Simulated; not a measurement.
All-electron atom: Pr3+ in [Xe] 4f1 6s1 (not the ground configuration). Method: Dirac Kohn-Sham, BP86, spin-unpolarised, spherical densities, point nucleus; open shells fill j = l - 1/2 first; computed with a radial shooting solver on a logarithmic mesh with Libxc functionals.

Unscreened Slater integrals over Kohn-Sham orbitals (hartree). Large and small components are both included. Empty in this configuration: 4f7/2.

\begin{tabular}{lr}
integral & value \\ \hline
F0(6s1/2,6s1/2) & 0.28080 \\
F0(6s1/2,4f5/2) & 0.36232 \\
G3(6s1/2,4f5/2) & 0.017681 \\
F0(6s1/2,5p3/2) & 0.33902 \\
G1(6s1/2,5p3/2) & 0.032372 \\
F0(6s1/2,5p1/2) & 0.34125 \\
G1(6s1/2,5p1/2) & 0.029292 \\
F0(6s1/2,4f7/2) & 0.36209 \\
G3(6s1/2,4f7/2) & 0.017839 \\
F0(4f5/2,4f5/2) & 0.98693 \\
F2(4f5/2,4f5/2) & 0.47163 \\
F4(4f5/2,4f5/2) & 0.29636 \\
F0(4f5/2,5p3/2) & 0.65039 \\
F2(4f5/2,5p3/2) & 0.23490 \\
G2(4f5/2,5p3/2) & 0.12093 \\
G4(4f5/2,5p3/2) & 0.094923 \\
F0(4f5/2,5p1/2) & 0.67290 \\
G2(4f5/2,5p1/2) & 0.13575 \\
F0(4f5/2,4f7/2) & 0.98327 \\
F2(4f5/2,4f7/2) & 0.46986 \\
F4(4f5/2,4f7/2) & 0.29523 \\
G2(4f5/2,4f7/2) & 0.46909 \\
G4(4f5/2,4f7/2) & 0.29477 \\
G6(4f5/2,4f7/2) & 0.21219 \\
F0(5p3/2,5p3/2) & 0.54681 \\
F2(5p3/2,5p3/2) & 0.29669 \\
F0(5p3/2,5p1/2) & 0.55816 \\
G2(5p3/2,5p1/2) & 0.30072 \\
F0(5p3/2,4f7/2) & 0.64942 \\
F2(5p3/2,4f7/2) & 0.23591 \\
G2(5p3/2,4f7/2) & 0.12253 \\
G4(5p3/2,4f7/2) & 0.095993 \\
F0(5p1/2,5p1/2) & 0.57053 \\
F0(5p1/2,4f7/2) & 0.67182 \\
G4(5p1/2,4f7/2) & 0.10641 \\
F0(4f7/2,4f7/2) & 0.97964 \\
F2(4f7/2,4f7/2) & 0.46812 \\
F4(4f7/2,4f7/2) & 0.29414 \\
F6(4f7/2,4f7/2) & 0.21172 \\
\end{tabular}

Time and hardware: the calculation behind this took 0.16 s (wall time) on one thread (processor not recorded).
